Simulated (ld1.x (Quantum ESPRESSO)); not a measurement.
# Fr (Z = 87): RRKJ pseudisation with PBE, fully relativistic reference atom.

| Property | Result |
| --- | --- |
| Element | Fr |
| Generator | ld1.x (Quantum ESPRESSO) 7.5 |
| Type | norm-conserving RRKJ (Kleinman–Bylander form) |
| Functional | PBE |
| Relativity | fully relativistic |
| Frozen core | [Xe] 4f14 5d10 6s2 |
| Valence charge | 7 |
| Reference configuration | 6p6 7s1 7p0 |
| Partial waves | 6p (bound): rc 3.10 bohr; 6d channel at -0.1 Ry: rc 2.65 bohr; 5f channel at 0.2 Ry: rc 3.05 bohr; 7s (bound): rc 3.50 bohr |
| Local potential | the s channel |
| Core correction | Bessel-smoothed model core inside 2.55 bohr |
| rho0 | 0.005 |

Open shells are filled in proportion to 2j + 1 (rel_dist='average').

All-electron outer shells of the reference configuration (PBE, scalar-relativistic, ld1.x):

```
shell  level (eV)  outermost node (bohr)  outermost maximum (bohr)
   6s      -28.45                   0.88                      1.58
   6p      -12.21                   1.01                      1.93
   7s       -2.17                   2.12                      4.58
   7p       -0.61                   2.81                      7.00
```

Does the generator finish with these settings?

Yes, a potential is produced.

Estimate the cutoffs (Ry, on a coarse ladder) from which the occupation-weighted sum of valence levels, in a spherical-Bessel basis at the reference potential, stays within 10 and 1 mRy of its value at 400 Ry.

12 Ry and 15 Ry.

Does the potential have ghost states?

No extra level below or beside the all-electron valence levels (p1/2, p3/2, d3/2, d5/2, f5/2, f7/2, s tested).

Which valence shell sets the plane-wave cutoff?

6p: its level needs 12 Ry to come within 1 mRy, against 6 Ry for 7s.

Tests: 6p6 7s0 7p0; 6p6 7s0.5 7p0; 6p6 7s0 7p1; 6p5 7s1 7p0. Which has the largest error in its energy relative to the reference configuration, and how large is it?

6p6 7s0 7p1, with -90 meV (all-electron minus pseudo) on +1.59 eV.

The calculation behind this needed 2 s of wall time on one thread (processor not recorded).
